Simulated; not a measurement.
Reactions of `[CH3][AlH][BH]O`.

Isolated molecules relaxed with PBE0-D4/def2-TZVP; ΔE leaves out vibrations. CCSD(T)/CBS adds triple-zeta CCSD(T) − MP2 to the extrapolated MP2 energy (def2 sets, frozen cores). This one scheme is used for every species. Elements past krypton have def2 core potentials. For I outer-core shells are correlated without core-valence functions, which leaves a few kJ/mol of doubt a bond. One conformer a species, not always the lowest. Close contacts that the SMILES don't draw, and that count in the energies: S···B 2.14 Å in `BCSBO`; S···Al 2.50 Å in `[CH3][AlH][CH2]S`.

Problem. Order these by ΔE at CCSD(T)/CBS, lowest first. (An estimate is asked.)
A. `[CH3][AlH][BH]O` + `CCS` → `[CH3][AlH][CH2]S` + `CBO`
B. `[CH3][AlH][BH]O` + HI → `[CH3][AlH][I]` + `BO`
C. `[CH3][AlH][BH]O` + `FCC(F)Cl` → `OBC(F)Cl` + `[CH3][AlH][CH2]F`
D. `[CH3][AlH][BH]O` + `[CH3][Al]([OH])[SiH3]` → `[CH3][Al]([SiH3])[BH]O` + `[CH3][AlH][OH]`
E. `[CH3][AlH][BH]O` + `BCS` → `BCSBO` + `[CH3][AlH2]`
F. `[CH3][AlH][BH]O` + NH₃ → `NBO` + `[CH3][AlH2]`
G. `[CH3][AlH][BH]O` + `C[SiH]1SS1` → `OB[SiH]1SS1` + `[CH3][AlH][CH3]`
H. `[CH3][AlH][BH]O` + `CC#CO` → `OBC#CO` + `[CH3][AlH][CH3]`

Solution. B (-51.1 kcal/mol), F (-38.1 kcal/mol), E (-36.0 kcal/mol), H (-32.5 kcal/mol), A (-27.4 kcal/mol), C (-11.8 kcal/mol), G (-6.4 kcal/mol), D (-1.1 kcal/mol).

Largest T1 diagnostic: 0.015, for `OB[SiH]1SS1`.

Wall-clock times of runs on species here (2 to 13 atoms): PBE0-D4/def2-TZVP relaxation (23 runs), 2 s to 4.4 min each; PBE0-D4/def2-TZVP vibrational analysis (22 runs), 3.6 s to 4.4 min each. They ran on 2 to 4 threads of various AMD EPYC, Arm Neoverse and Intel Xeon processors (where recorded). Some hosts were shared with other jobs. The program was a development build.
